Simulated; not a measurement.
The first iterations of a band of CH$_{7}$NO$_{2}$Si (12 atoms, charge 0, multiplicity 1).

All numbers below come from RKS PBE0-D4/def2-SVP.

```
movable images  : 7
climbing image  : yes
spring          : 5.0 eV/Å²
optimiser       : quadratic models (default)
start path      : through a guess of the saddle point
force threshold : 0.05 eV/Å
iteration limit : 60
end points      : relaxed
```

First end point:

```xyz
12
Properties=species:S:1:pos:R:3
O -1.504 -0.793 0.841
C -0.399 -0.892 0.010
O -0.743 -1.786 -1.007
N -0.053 0.383 -0.516
Si 0.994 1.514 0.300
H -1.852 -1.685 0.963
H 0.484 -1.271 0.574
H -0.009 -1.805 -1.631
H -0.829 0.767 -1.052
H 2.175 0.740 0.788
H 0.395 2.237 1.467
H 1.418 2.537 -0.702
```

Last end point:

```xyz
12
Properties=species:S:1:pos:R:3
O -1.397 -0.687 0.482
C -0.113 -0.941 0.059
O -0.056 -1.898 -0.935
N 0.404 0.357 -0.388
Si 0.953 1.616 1.145
H -1.646 -1.324 1.160
H 0.556 -1.281 0.870
H -0.819 -1.765 -1.514
H -0.299 0.826 -0.965
H 1.227 0.199 -0.971
H -0.381 2.359 1.007
H 1.646 2.484 0.082
```

| iteration | highest image above the first end (eV) | largest band force component (eV/Å) |
| --- | --- | --- |
| 1 | 4.859 | 14.780 |
| 2 | 3.379 | 4.131 |
| 3 | 2.854 | 0.965 |
| 4 | 2.886 | 0.775 |
| 5 | 2.686 | 1.611 |
| 6 | 3.025 | 0.956 |

Task: Does the band converge within its limit, and where does its top end?

Result: The run converged. It ended after 18 iterations with the highest image 2.994 eV above the first end. Neighbouring images differ by up to 2.3 eV, so the band resolves the path poorly. A vibrational analysis at the climbing image gives one clearly imaginary mode, 1534i cm⁻¹: a first-order saddle point. The orbitals stay closed-shell, which can raise the energy where a bond breaks towards radicals; this wasn't checked here.

Run time: 5.9 min on 2 threads of Arm Neoverse V1, with other jobs on the host, peak memory 0.24 GiB.
